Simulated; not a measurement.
All-electron atom: Fl in [Rn] 5f14 6d10 7s2 7p2 (a chosen configuration; the ground configuration is not known).

All-electron calculation, scalar-relativistic Kohn-Sham, OLYP, spin-polarised, spherical densities, finite nucleus; open shells are filled with parallel spins first (spin-orbit coupling, left out, can overturn this in heavy ions); Fermi nuclear charge, rms radius 6.1 fm (estimated from 0.836 A^(1/3) + 0.57 fm). Program: a radial shooting solver on a logarithmic mesh with Libxc functionals.

Energy parts (eV):
total: -1340018.02
kinetic: 1802450.92
electron-nucleus: -3596855.02
Hartree: 474004.16
exchange-correlation: -19618.07

Orbitals (lengths in bohr, moments of r in powers of bohr):
orbital  occ.  eigenvalue (eV)   <1/r>
1s up       1        -201799.4   196.3
1s down     1        -201799.4   196.3
2s up       1        -41471.77   46.33
2s down     1        -41471.76   46.33
2p up       3        -30745.16   32.16
2p down     3        -30745.15   32.16
3s up       1        -11169.23   16.41
3s down     1        -11169.23   16.41
3p up       3        -8315.067   12.60
3p down     3        -8315.060   12.60
3d up       5        -6648.045   11.29
3d down     5        -6648.040   11.29
4s up       1        -3221.481   7.160
4s down     1        -3221.473   7.160
4p up       3        -2298.517   5.742
4p down     3        -2298.509   5.743
4d up       5        -1664.796   5.125
4d down     5        -1664.788   5.125
4f up       7        -1085.223   4.759
4f down     7        -1085.215   4.759
5s up       1        -852.2607   3.401
5s down     1        -852.2467   3.401
5p up       3        -543.2985   2.753
5p down     3        -543.2851   2.753
5d up       5        -310.7434   2.354
5d down     5        -310.7247   2.354
5f up       7         -99.0036   1.928
5f down     7         -98.9791   1.929
6s up       1        -162.8011   1.564
6s down     1        -162.7665   1.564
6p up       3         -77.6610   1.198
6p down     3         -77.6679   1.197
6d up       5         -17.1726  0.8390
6d down     5         -17.0020  0.8466
7s up       1         -15.5628  0.5897
7s down     1         -14.8127  0.5996
7p up       2          -3.3436  0.3547

The highest occupied level is 7p up at -3.344 eV. The spin density at the nucleus is -127.6 e/bohr^3 (1s -3.1, 2s 1.4, 3s 0.5, 4s 0.0, 5s 0.6, 6s 6.0, 7s -133.0). The electron density at the nucleus is 4.892e+07 e/bohr^3 (large components only). Summed over all electrons, <r^2> = 92.57 bohr^2, which gives a Langevin (diamagnetic) susceptibility term of -73.3 x 10^-6 cm^3/mol.

The run behind this took 0.5 s of wall time on one thread (processor not recorded).
